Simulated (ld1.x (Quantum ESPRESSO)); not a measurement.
Building the TM potential for Br (BLYP, scalar-relativistic).

```
Element                 : Br (Z = 35)
Generator               : ld1.x (Quantum ESPRESSO) 7.5
Type                    : norm-conserving Troullier–Martins (Kleinman–Bylander form)
Functional              : BLYP
Relativity              : scalar-relativistic
Frozen core             : [Ar] 3d10
Valence charge          : 7
Reference configuration : 4s2 4p2 (charge +3)
Partial waves           : 4p (bound): rc 1.10 bohr; 4s (bound): rc 1.05 bohr
Local potential         : the s channel
Core correction         : Bessel-smoothed model core, default radius (core density twice the valence density)
```

All-electron outer shells of the reference configuration (BLYP, scalar-relativistic, ld1.x):

| shell | level (eV) | outermost node (bohr) | outermost maximum (bohr) |
| --- | --- | --- | --- |
| 4s | -54.15 | 0.67 | 1.36 |
| 4p | -39.81 | 0.70 | 1.54 |

(1) Estimate the cutoffs (Ry, on a coarse ladder) from which the occupation-weighted sum of valence levels, in a spherical-Bessel basis at the reference potential, stays within 10 and 1 mRy of its value at 400 Ry.

(2) Does the potential have ghost states?

Results:

(1) 200 Ry and over 300 Ry.

(2) Ghost state, extra bound levels that the all-electron valence spectrum of the same l lacks: p at -49.0 eV. A true bound ghost makes a file unfit for plane-wave use.

Its largest configuration-test error is -66 meV (4s2 4p1). 6 of 7 tests not solved or not reliable. Not counted: 4s2 4p5 (solver errors, printed error -316 eV); 4s1 4p6 (solver errors, printed error -295 eV); 4s2 4p4.5 (solver errors, printed error -292 eV); 3 more.

Run time: the run behind this needed 5 s on one thread (processor not recorded).
